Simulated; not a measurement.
The protactinium ion Pa3+, configuration [Rn] 5f2 (the NIST ground configuration). All-electron calculation, non-relativistic Kohn-Sham, LDA (Slater exchange, Perdew-Wang correlation), spin-polarised, spherical densities, point nucleus; open shells are filled with parallel spins first (spin-orbit coupling, left out, can overturn this in heavy ions); relativity is left out, which matters for an element this heavy. Program: a radial shooting solver on a logarithmic mesh with Libxc functionals.

Local quantities along the radius. ELF = 1/(1 + alpha^2) is the electron localisation function; alpha = (tau - tau_W)/tau_unif compares the Pauli kinetic energy density with that of the uniform gas (summed over spins); s = |grad rho|/(2 (3 pi^2)^(1/3) rho^(4/3)) is the reduced gradient; 4 pi r^2 rho is in e/bohr.

r (bohr)	ELF	alpha	s	4 pi r^2 rho
0.0008558	0.999	0.02477	0.3796	4.277
0.0009963	0.999	0.02564	0.3828	5.650
0.001151	0.999	0.02662	0.3864	7.327
0.001339	0.999	0.02788	0.3907	9.594
0.001547	0.999	0.02933	0.3956	12.32
0.001801	0.999	0.03122	0.4016	15.95
0.00208	0.999	0.03343	0.4083	20.22
0.002402	0.999	0.03619	0.4160	25.43
0.002796	0.998	0.03988	0.4257	32.09
0.003229	0.998	0.04437	0.4365	39.57
0.003759	0.997	0.05057	0.4500	48.72
0.004342	0.997	0.05838	0.4650	58.49
0.005054	0.995	0.06959	0.4836	69.71
0.005837	0.993	0.08435	0.5044	80.80
0.006795	0.989	0.1066	0.5300	92.30
0.007848	0.981	0.1375	0.5580	102.2
0.009063	0.967	0.1835	0.5892	110.3
0.01055	0.937	0.2583	0.6242	115.9
0.01219	0.880	0.3688	0.6558	118.0
0.01419	0.769	0.5484	0.6789	117.0
0.01638	0.614	0.7936	0.6774	113.8
0.01907	0.449	1.108	0.6321	110.4
0.02203	0.353	1.353	0.5393	109.5
0.02564	0.339	1.396	0.4121	113.8
0.02961	0.406	1.211	0.3126	123.8
0.0342	0.526	0.9501	0.2680	138.5
0.03982	0.646	0.7399	0.2788	155.0
0.04598	0.704	0.6481	0.3235	166.2
0.05353	0.689	0.6712	0.3829	168.5
0.06182	0.600	0.8169	0.4250	161.5
0.07197	0.462	1.079	0.4175	150.1
0.08312	0.386	1.262	0.3424	143.9
0.09676	0.428	1.157	0.2483	147.7
0.1117	0.554	0.8971	0.2252	157.9
0.1291	0.659	0.7188	0.2754	163.5
0.1502	0.661	0.7164	0.3673	153.9
0.1735	0.527	0.9471	0.4333	131.8
0.202	0.349	1.366	0.3804	110.5
0.2333	0.349	1.366	0.2250	105.8
0.2716	0.536	0.9300	0.1648	115.1
0.3136	0.693	0.6658	0.2399	120.3
0.3651	0.719	0.6253	0.3823	106.8
0.4217	0.597	0.8213	0.5311	79.57
0.487	0.358	1.339	0.5919	53.59
0.5669	0.271	1.640	0.4168	39.58
0.6547	0.461	1.081	0.2737	36.94
0.7622	0.682	0.6833	0.3380	35.30
0.8803	0.684	0.6800	0.4847	29.47
1.025	0.511	0.9784	0.6287	20.80
1.184	0.329	1.427	0.6500	14.24
1.378	0.326	1.438	0.5396	10.55
1.591	0.508	0.9834	0.5098	8.756
1.838	0.691	0.6688	0.6339	7.006
2.139	0.744	0.5871	0.9049	4.750
2.471	0.674	0.6947	1.325	2.703
2.876	0.466	1.071	2.079	1.178
3.322	0.201	1.995	3.386	0.4194
3.867	0.041	4.809	6.136	0.1056
4.466	0.005	13.92	11.79	0.02111
5.199	0.000	56.24	26.22	0.002699
6.004	0.000	283.0	62.84	0.0002640

On this mesh the ELF has minima near r = 0.026, 0.083, 0.20, 0.57, 1.4 bohr, which separate the shells, and maxima near 0.046 (0.70), 0.15 (0.66), 0.37 (0.72), 0.88 (0.68), 2.1 (0.74).

Run time: the run behind this took 0.33 s on one thread (processor not recorded).
